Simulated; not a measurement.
Reactions of CH₇PSi, SMILES `C[SiH2]P`.

Calculated with an electronic-structure code (gas phase, PBE0-D4/def2-TZVP geometries, no zero-point term in ΔE). CCSD(T)/CBS is the MP2 limit (def2-TZVPP, def2-QZVPP) plus CCSD(T) − MP2 in def2-TZVPP, frozen cores. This one scheme is used for every species, atoms too. Functionals use def2-TZVPP. Open shells (•) are unrestricted, without spin–orbit coupling. Spin–orbit coupling would lower the free atoms: a little for C, Si. Bonds to Se, Zn are less sure, by a few kJ/mol each and by 10 to 20 or more in all where they break to atoms, as the def2 sets lack core-valence functions. Scalar relativity is left out up to krypton. Each species was taken in one conformer, which may not be the lowest.

```csv
reaction,CCSD(T)/CBS(def2) (kJ/mol)
`C[SiH2]P` + `N[SiH3]` → `[SiH3]NP` + `C[SiH3]`,?
`C[SiH2]P` + `PBS` → `PBSP` + `C[SiH3]`,18
`C[SiH2]P` + `CCC(Cl)CCl` → `P[SiH2]CCl` + `CCC(C)Cl`,?
`C[SiH2]P` + H₂Se → `P[SeH]` + `C[SiH3]`,5
`C[SiH2]P` → `[CH2]` (triplet) + `[SiH3]P`,478
`C[SiH2]P` + `C=CS` → `C=CS[SiH2]C` + PH₃,-40
`C[SiH2]P` + `[OH][AlH2]` → `[AlH2][O]P` + `C[SiH3]`,33
`C[SiH2]P` → C• + 7 H• + P• + Si•,3188
`C[SiH2]P` + `[NH2][Zn][OH]` → `[SiH3]P` + `C[O][Zn][NH2]`,111
`C[SiH2]P` + `C#CCOC` → `COC[SiH2]P` + `C#CC`,?
```

**Question.** Fill in the missing values. (Estimate.)

**Answer.** The program gave: `C[SiH2]P` + `N[SiH3]` → `[SiH3]NP` + `C[SiH3]`: +37.7 kJ/mol; `C[SiH2]P` + `CCC(Cl)CCl` → `P[SiH2]CCl` + `CCC(C)Cl`: +12.9 kJ/mol; `C[SiH2]P` + `C#CCOC` → `COC[SiH2]P` + `C#CC`: +9.4 kJ/mol.

Largest T1 diagnostic: 0.017, for `[NH2][Zn][OH]`.

Wall times of runs on species here (3 to 14 atoms): PBE0-D4/def2-TZVPP single point (23 runs), 0.5 to 19 s each on 2 to 4 threads, plus one NVIDIA H100 GPU for one of the runs; PBE0-D4/def2-TZVP vibrational analysis (21 runs), 1.9 s to 3.4 min each on 2 to 4 threads. They ran on various AMD EPYC, Arm Neoverse and Intel Xeon processors (where recorded). Some hosts and some GPUs were shared, so the times are rough. The program was a development build.
